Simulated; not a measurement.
Reactions of CH$_{8}$NPSi (`NC[SiH2]P`).

Gas-phase electronic energies from the program, PBE0-D4/def2-TZVP geometries. CCSD(T)/CBS adds triple-zeta CCSD(T) − MP2 to the extrapolated MP2 energy (def2 sets, frozen cores). This one scheme is used for every species. DFT in def2-TZVPP. For Ga outer-core shells are correlated without core-valence functions, which leaves a few kJ/mol of doubt a bond. Scalar relativity is left out up to krypton. One conformer a species, not always the lowest.

```tsv
reaction	CCSD(T)/CBS(def2) (kJ/mol)
`NC[SiH2]P` + `N#C[O][GaH2]` → `P[SiH2][GaH2]` + `N#COCN`	107
`NC[SiH2]P` + H₂ → `[SiH3]P` + CH₃NH₂	-31
`NC[SiH2]P` + `[OH][AlH][SiH3]` → `[SiH3][AlH][PH2]` + `NC[SiH2]O`	?
`NC[SiH2]P` + `[SiH3][AlH][SH]` → `NC[SiH2]S` + `[SiH3][AlH][PH2]`	?
`NC[SiH2]P` + `FCS` → `NCSCF` + `[SiH3]P`	27
`NC[SiH2]P` + `CBN` → `CB(N)P` + `NC[SiH3]`	11
`NC[SiH2]P` + CH₃OH → `CO[SiH2]P` + CH₃NH₂	-101
`NC[SiH2]P` + `C#C[SiH2]S[SiH3]` → `C#C[SiH2]P` + `NC[SiH2]S[SiH3]`	-2
`NC[SiH2]P` + `N[SiH2]F` → `NC[SiH2]F` + `N[SiH2]P`	?
`NC[SiH2]P` + `N=C=O` → `O=C=NP` + `NC[SiH3]`	35
```

Fill in the missing values. (Best estimate.)

Computed: `NC[SiH2]P` + `[OH][AlH][SiH3]` → `[SiH3][AlH][PH2]` + `NC[SiH2]O`: +14.3 kJ/mol; `NC[SiH2]P` + `[SiH3][AlH][SH]` → `NC[SiH2]S` + `[SiH3][AlH][PH2]`: +32.3 kJ/mol; `NC[SiH2]P` + `N[SiH2]F` → `NC[SiH2]F` + `N[SiH2]P`: +25.8 kJ/mol.

Largest T1 diagnostic: 0.018, for `N=C=O`.

Wall times of runs on species here (2 to 14 atoms): PBE0-D4/def2-TZVPP single point (27 runs), 0.05 to 5.5 s each on 2 to 4 threads, plus one NVIDIA H100 GPU for one of the runs; PBE0-D4/def2-TZVP vibrational analysis (21 runs), 0.15 s to 4.3 min each on 2 threads. They ran on various AMD EPYC, Arm Neoverse and Intel Xeon processors (where recorded). Some hosts and some GPUs were shared with other jobs. The program was a development build.
